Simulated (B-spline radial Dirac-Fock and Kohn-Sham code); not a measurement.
Compton profile of Pu⁶²⁺

System: plutonium as Pu⁶²⁺ in the configuration 1s2 2s2 2p6 3s2 3p6 3d10 4s2 4p2.

Level of theory: the impulse approximation on configuration-average Dirac-Fock orbitals; a B-spline atomic structure program. pz is in atomic units of momentum; subshell profiles are per electron, for a selection of subshells; open shells are spread over both j values by their weights.

```
 pz   J total   J 2p1/2   J 2p3/2   J 3p3/2   J 4p3/2
  0     1.008    0.0123    0.0148    0.0356    0.0629
0.5     1.005    0.0123    0.0148    0.0356    0.0629
0.6     1.004    0.0123    0.0148    0.0356    0.0629
0.8     1.000    0.0123    0.0148    0.0356    0.0629
  1    0.9965    0.0123    0.0148    0.0356    0.0629
1.2    0.9918    0.0123    0.0148    0.0356    0.0628
1.4    0.9862    0.0123    0.0148    0.0356    0.0627
1.6    0.9799    0.0123    0.0148    0.0356    0.0626
1.8    0.9728    0.0123    0.0148    0.0356    0.0624
  2    0.9651    0.0123    0.0148    0.0355    0.0622
2.5    0.9431    0.0123    0.0148    0.0355    0.0611
  3    0.9180    0.0123    0.0148    0.0354    0.0595
  4    0.8618    0.0123    0.0148    0.0350    0.0539
  5    0.8030    0.0123    0.0148    0.0342    0.0455
  7    0.6958    0.0123    0.0147    0.0314    0.0260
 10    0.5727    0.0122    0.0145    0.0239   0.00902
 15    0.3977    0.0117    0.0136    0.0104   0.00665
 20    0.2580    0.0107    0.0119   0.00344   0.00320
 30    0.1160   0.00792   0.00765   0.00166  0.000542
 40   0.05855   0.00510   0.00418   0.00135  0.000484
 60   0.02001   0.00180   0.00106  0.000404  0.000159
100  0.004914  0.000261  8.63e-05  3.11e-05  1.21e-05
```

J(0) = 1.008. The 4s1/2 subshell gives the largest part, 18 %.

Mean momentum ⟨p⟩ by subshell (a.u.): 1s1/2 116, 2s1/2 41.3, 2p1/2 53.5, 2p3/2 42.5, 3s1/2 20.9, 3p1/2 24.8, 3p3/2 21.6, 3d3/2 25.8, 3d5/2 24.8, 4s1/2 13.0, 4p1/2 14.6, 4p3/2 13.5.

Values without a named source are computed, but for edge energies of neutral atoms, which are taken from tables.
